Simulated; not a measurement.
The numbers below are computed, except where a source is named.
Neutral oganesson, 118 electrons, occupied as [Rn] 5f14 6d10 7s2 7p6 (a chosen configuration; the ground configuration is not known).

Level of theory: non-relativistic Kohn-Sham, PBE, spin-polarised, spherical densities, point nucleus; relativity is left out, which matters for an element this heavy (a radial shooting solver on a logarithmic mesh with Libxc functionals).

Energy parts (hartree):
part                        energy
total                  -46329.8472
kinetic                 46322.7491
electron-nucleus      -109613.0238
Hartree                 17611.7334
exchange-correlation     -651.3059

Orbitals (lengths in bohr, moments of r in powers of bohr; r(90%) holds 90 % of the orbital's charge):
| orbital | occ. | eigenvalue (hartree) | r(90%) | <r> |
|---|---|---|---|---|
| 1s | 2 | -6190.012 | 0.0227 | 0.01279 |
| 2s | 2 | -1130.215 | 0.0811 | 0.05308 |
| 2p | 6 | -1102.194 | 0.0718 | 0.04463 |
| 3s | 2 | -310.8413 | 0.188 | 0.1297 |
| 3p | 6 | -296.3750 | 0.181 | 0.1223 |
| 3d | 10 | -269.3172 | 0.161 | 0.1050 |
| 4s | 2 | -91.16665 | 0.376 | 0.2656 |
| 4p | 6 | -83.92450 | 0.375 | 0.2621 |
| 4d | 10 | -70.28424 | 0.369 | 0.2525 |
| 4f | 14 | -51.01146 | 0.347 | 0.2306 |
| 5s | 2 | -24.20446 | 0.714 | 0.5108 |
| 5p | 6 | -20.93186 | 0.732 | 0.5201 |
| 5d | 10 | -14.92984 | 0.774 | 0.5412 |
| 5f | 14 | -7.06196 | 0.871 | 0.5894 |
| 6s | 2 | -4.86703 | 1.42 | 1.018 |
| 6p | 6 | -3.66678 | 1.52 | 1.081 |
| 6d | 10 | -1.66283 | 1.82 | 1.265 |
| 7s | 2 | -0.54624 | 3.38 | 2.363 |
| 7p | 6 | -0.26879 | 4.09 | 2.801 |

The highest occupied level is 7p at -7.314 eV. Summed over all electrons, <r^2> = 107.7 bohr^2, which gives a Langevin (diamagnetic) susceptibility term of -85.3 x 10^-6 cm^3/mol. Virial ratio -V/T = 2.00015. The density falls to 0.001 e/bohr^3 at r = 4.90 bohr.

Timing: the run behind this took 0.31 s on one thread (processor not recorded).
